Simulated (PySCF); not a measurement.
How methods differ on the ionisation energy of Sg⁶⁶⁺

Sg⁶⁶⁺ [Kr] 4d4 (5D) → Sg⁶⁷⁺ [Kr] 4d3 (4F), as a difference of total energies. Calculation: PySCF 2.14, in an uncontracted even-tempered set (17 s from 11 bohr⁻², ratio 2.5; 14 p from 15 bohr⁻², ratio 2.5; 8 d from 15 bohr⁻², ratio 2.5; 4 f from 63 bohr⁻², ratio 2.7; 3 g from 94 bohr⁻², ratio 2.7); scalar relativity by spin-free X2C-1e. Correlated levels: outer shells: [Ar] 3d10 frozen; virtual orbitals above 40 to 60 times the deepest correlated orbital energy dropped. The calculations carry no spin-orbit coupling.

```json
{"method": "UHF", "ionisation energy (eV)": "4689.8"}
{"method": "MP2 (outer shells)", "ionisation energy (eV)": "4689.8"}
{"method": "SCS-MP2 (outer shells)", "ionisation energy (eV)": "4689.5"}
{"method": "CCSD (outer shells)", "ionisation energy (eV)": "4689.7"}
{"method": "CCSD(T) (outer shells)", "ionisation energy (eV)": "4689.7"}
```

Spin-orbit coupling is strong in these open shells (close to jj coupling). The scalar numbers leave it out and a first-order estimate fails, so it can dominate the gap to the real levels.

Breit and QED terms and the two-electron picture change are absent.

For comparison: 4750 ± 40 eV (theoretical estimate listed by NIST; NIST Atomic Spectra Database, ionization energies).
